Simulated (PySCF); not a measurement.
C$_{6}$H$_{13}$, charge +1, singlet, at a GFN2-xTB geometry (a state made from the parent by changing its charge); REVPBE/STO-3G (PySCF).

Here is a job for PySCF.
```python
from pyscf import gto, scf, dft

mol = gto.M(
    atom='''
C    -2.685538    0.327472    0.074891
C    -1.407927    0.385069   -0.626754
C    -0.442598   -0.672735   -0.609715
C     0.201686    0.235090    0.503844
C     1.678578    0.520590    0.206641
C     2.516767   -0.746113    0.310227
H    -2.708402   -0.418076    0.866744
H    -3.418940    0.020979   -0.682035
H    -3.022973    1.294269    0.444776
H    -1.250557    1.211060   -1.313219
H     0.201879   -0.770171   -1.475906
H    -0.768642   -1.635426   -0.232993
H     0.051037   -0.264515    1.461451
H    -0.290437    1.223694    0.607116
H     1.787640    0.964506   -0.783639
H     2.034034    1.249824    0.936905
H     2.234656   -1.484165   -0.435311
H     2.422710   -1.193132    1.296313
H     3.562188   -0.495088    0.154993
''',
    basis='sto-3g',
    charge=1,
    spin=0,
    verbose=4,
)

mf = dft.RKS(mol)
mf.xc = 'revpbe'
mf.kernel()
```

Problem. Predict the main parts of the log of this PySCF run.

Solution. 
```
PySCF version 2.14.0

[INPUT] verbose = 4
[INPUT] num. atoms = 19
[INPUT] num. electrons = 48
[INPUT] charge = 1
[INPUT] spin (= nelec alpha-beta = 2S) = 0
[INPUT] symmetry False subgroup None
[INPUT] Mole.unit = angstrom
[INPUT] Symbol           X                Y                Z      unit          X                Y                Z       unit  Magmom
[INPUT]  1 C     -2.685538000000   0.327472000000   0.074891000000 AA   -5.074931317112   0.618832393464   0.141523479195 Bohr   0.0
[INPUT]  2 C     -1.407927000000   0.385069000000  -0.626754000000 AA   -2.660596433381   0.727674949060  -1.184393407476 Bohr   0.0
[INPUT]  3 C     -0.442598000000  -0.672735000000  -0.609715000000 AA   -0.836389003280  -1.271284904409  -1.152194364039 Bohr   0.0
[INPUT]  4 C      0.201686000000   0.235090000000   0.503844000000 AA    0.381131303159   0.444255714624   0.952127169505 Bohr   0.0
[INPUT]  5 C      1.678578000000   0.520590000000   0.206641000000 AA    3.172052698720   0.983772523187   0.390494896106 Bohr   0.0
[INPUT]  6 C      2.516767000000  -0.746113000000   0.310227000000 AA    4.756000349343  -1.409949227978   0.586244066445 Bohr   0.0
[INPUT]  7 H     -2.708402000000  -0.418076000000   0.866744000000 AA   -5.118138015224  -0.790049139254   1.637908780110 Bohr   0.0
[INPUT]  8 H     -3.418940000000   0.020979000000  -0.682035000000 AA   -6.460860236320   0.039644564367  -1.288859357368 Bohr   0.0
[INPUT]  9 H     -3.022973000000   1.294269000000   0.444776000000 AA   -5.712591051955   2.445813941515   0.840504826780 Bohr   0.0
[INPUT] 10 H     -1.250557000000   1.211060000000  -1.313219000000 AA   -2.363210233158   2.288571720416  -2.481624251575 Bohr   0.0
[INPUT] 11 H      0.201879000000  -0.770171000000  -1.475906000000 AA    0.381496020301  -1.455412259082  -2.789058125602 Bohr   0.0
[INPUT] 12 H     -0.768642000000  -1.635426000000  -0.232993000000 AA   -1.452522867838  -3.090507236993  -0.440292958941 Bohr   0.0
[INPUT] 13 H      0.051037000000  -0.264515000000   1.461451000000 AA    0.096445952219  -0.499860905839   2.761742134472 Bohr   0.0
[INPUT] 14 H     -0.290437000000   1.223694000000   0.607116000000 AA   -0.548846386440   2.312446520274   1.147282965841 Bohr   0.0
[INPUT] 15 H      1.787640000000   0.964506000000  -0.783639000000 AA    3.378150009317   1.822652185500  -1.480863090528 Bohr   0.0
[INPUT] 16 H      2.034034000000   1.249824000000   0.936905000000 AA    3.843767188054   2.361825063908   1.770493854736 Bohr   0.0
[INPUT] 17 H      2.234656000000  -1.484165000000  -0.435311000000 AA    4.222887822616  -2.804665373665  -0.822618569011 Bohr   0.0
[INPUT] 18 H      2.422710000000  -1.193132000000   1.296313000000 AA    4.578258379245  -2.254692710455   2.449676541713 Bohr   0.0
[INPUT] 19 H      3.562188000000  -0.495088000000   0.154993000000 AA    6.731559724212  -0.935580727559   0.292894321225 Bohr   0.0

nuclear repulsion = 248.095217707013
number of shells = 31
number of NR pGTOs = 129
number of NR cGTOs = 43
basis = sto-3g
ecp = {}

******** <class 'pyscf.dft.rks.RKS'> ********
method = RKS
initial guess = minao
damping factor = 0
level_shift factor = 0
DIIS = <class 'pyscf.scf.diis.CDIIS'>
diis_start_cycle = 1
diis_space = 8
diis_damp = 0
SCF conv_tol = 1e-09
SCF conv_tol_grad = None
SCF max_cycles = 50
direct_scf = True
direct_scf_tol = 1e-13
XC library pyscf.dft.libxc version 7.1.2
    S. Lehtola, C. Steigemann, M. J. T. Oliveira, and M. A. L. Marques,  SoftwareX 7, 1–5 (2018)
XC functionals = revpbe
    Y. Zhang and W. Yang,  Phys. Rev. Lett. 80, 890 (1998)
    J. P. Perdew, K. Burke, and M. Ernzerhof,  Phys. Rev. Lett. 77, 3865 (1996)
    J. P. Perdew, K. Burke, and M. Ernzerhof,  Phys. Rev. Lett. 78, 1396 (1997)
radial grids:
    Treutler-Ahlrichs [JCP 102, 346 (1995); DOI:10.1063/1.469408] (M4) radial grids

becke partition: Becke, JCP 88, 2547 (1988); DOI:10.1063/1.454033
pruning grids: <function nwchem_prune>
grids dens level: 3
symmetrized grids: False
atomic radii adjust function: <function treutler_atomic_radii_adjust>
small_rho_cutoff = 0
Set gradient conv threshold to 3.16228e-05
Initial guess from minao.
tot grids = 212216
init E= -233.79727360782
  HOMO = -0.323699925588079  LUMO = -0.0673684136949342  gap/eV = 6.97514
cycle= 1 E= -233.277118062997  delta_E= 0.52  |g|= 0.322  |ddm|= 5.07
  HOMO = -0.398884660248531  LUMO = -0.344325175278624  gap/eV = 1.48464
cycle= 2 E= -233.157426534923  delta_E= 0.12  |g|= 0.661  |ddm|= 1.41
  HOMO = -0.436577602314105  LUMO = -0.270630433178937  gap/eV = 4.51565
cycle= 3 E= -233.311733122019  delta_E= -0.154  |g|= 0.0823  |ddm|= 1.06
  HOMO = -0.431312357775886  LUMO = -0.275137458773441  gap/eV = 4.24974
cycle= 4 E= -233.314018777296  delta_E= -0.00229  |g|= 0.0334  |ddm|= 0.166
  HOMO = -0.430539375741864  LUMO = -0.27733246278346  gap/eV = 4.16897
cycle= 5 E= -233.31436606201  delta_E= -0.000347  |g|= 0.00565  |ddm|= 0.0436
  HOMO = -0.430693805642886  LUMO = -0.276573642617427  gap/eV = 4.19382
cycle= 6 E= -233.314377876879  delta_E= -1.18e-05  |g|= 0.00121  |ddm|= 0.00964
  HOMO = -0.430794439283074  LUMO = -0.276586437976913  gap/eV = 4.19621
cycle= 7 E= -233.314378437644  delta_E= -5.61e-07  |g|= 0.000186  |ddm|= 0.00202
  HOMO = -0.430819802214771  LUMO = -0.276579682002735  gap/eV = 4.19709
cycle= 8 E= -233.314378449576  delta_E= -1.19e-08  |g|= 5e-05  |ddm|= 0.000319
  HOMO = -0.430819217509542  LUMO = -0.276572832041913  gap/eV = 4.19726
cycle= 9 E= -233.314378450329  delta_E= -7.52e-10  |g|= 1.04e-05  |ddm|= 7.64e-05
  HOMO = -0.43082040846196  LUMO = -0.276572913765542  gap/eV = 4.19729
Extra cycle  E= -233.31437845032  delta_E= 8.3e-12  |g|= 1.19e-05  |ddm|= 3.36e-05
converged SCF energy = -233.31437845032
```
